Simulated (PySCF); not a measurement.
A species of formula C3H13OPSi2 has this rotational fingerprint, computed with PySCF 2.14.0, PBE0-D3(BJ)/def2-SVP geometry optimisation, gas phase:

| Property | Result |
| --- | --- |
| Rotational constants | A = 1661, B = 969.7, C = 745.9 MHz |
| Dipole components | \|μa\| = 0.15 D, \|μb\| = 0.96 D, \|μc\| = 0.41 D |
| Inertial defect | -147.88 u·Å² |
| κ | -0.51 |

Question: Which structure is it? (One computed conformer of each.)
A. `[CH3:1][CH:2]([CH3:3])[Si@@H:4]([PH2:5])[O:6][SiH3:7]` with C1–C2–Si4–P5 -66°, C2–Si4–P5–H 76° and 169°, C2–Si4–O6–Si7 -82°
B. `[CH3:1][CH2:2][Si@@:3]([SiH3:4])([PH2:5])[O:6][CH3:7]` with C1–C2–Si3–Si4 -60°, C2–Si3–P5–H -76° and -170°, C2–Si3–O6–C7 72°
C. `[CH3:1][CH2:2][CH2:3][Si@H:4]([PH2:5])[O:6][SiH3:7]` with C1–C2–C3–Si4 -179°, C2–C3–Si4–P5 -58°, C3–Si4–P5–H -167° and -72°, C3–Si4–O6–Si7 102°
D. `[CH3:1][CH2:2][O:3][Si@@:4]([CH3:5])([SiH3:6])[PH2:7]` with C1–C2–O3–Si4 172°, C2–O3–Si4–C5 58°, O3–Si4–P7–H -84° and -178°
E. `[CH3:1][O:2][Si@@:3]([CH3:4])([PH2:5])[SiH2:6][CH3:7]` with C1–O2–Si3–C4 70°, O2–Si3–P5–H 174° and 80°, O2–Si3–Si6–C7 -172°
F. `[CH3:1][CH:2]([CH3:3])[O:4][Si@@H:5]([SiH3:6])[PH2:7]` with C1–C2–O4–Si5 70°, C2–O4–Si5–Si6 38°, O4–Si5–P7–H -83° and -177°

Answer: A. It is CC(C)[Si@@H](P)O[SiH3], an asymmetric top, point group C1. The candidates at the same level (rigid rotor, commonest isotopes):

```
                SMILES  A (MHz)  B (MHz)  C (MHz)  μa (D)  μb (D)  μc (D)  Δ (u·Å²)  point group           rotor
 CC[Si@@]([SiH3])(P)OC     1223     1049    967.3    0.77    1.35    0.82   -372.29           C1  asymmetric top
CC(C)[Si@@H](P)O[SiH3]     1661    969.7    745.9    0.15    0.96    0.41   -147.88           C1  asymmetric top
   CCC[Si@H](P)O[SiH3]     1920    713.2    570.2    0.14    0.70    0.52    -85.59           C1  asymmetric top
 CCO[Si@@](C)([SiH3])P     1429    924.7    754.3    0.35    0.16    1.16   -230.13           C1  asymmetric top
 CO[Si@@](C)(P)[SiH2]C     1347     1098    804.0    1.15    1.21    1.17   -206.81           C1  asymmetric top
CC(C)O[Si@@H]([SiH3])P     1652    871.0    664.8    0.99    1.25    0.12   -125.90           C1  asymmetric top
```

`CC[Si@@]([SiH3])(P)OC` has C 30 % too high; `CCO[Si@@](C)([SiH3])P` has A 14 % too low; `CCC[Si@H](P)O[SiH3]` has B 26 % too low; `CO[Si@@](C)(P)[SiH2]C` has A 19 % too low; `CC(C)O[Si@@H]([SiH3])P` has C 11 % too low. No structure here is proved a minimum.

Time and hardware: 6 timed runs behind this (PBE0-D3(BJ)/def2-SVP geometry optimisation; inputs of 20 atoms) took 2.4 to 9.2 min of wall time each (median 6.5 min), on one thread of various AMD EPYC, Arm Neoverse and Intel Xeon processors. The hosts were shared, so the times are rough.
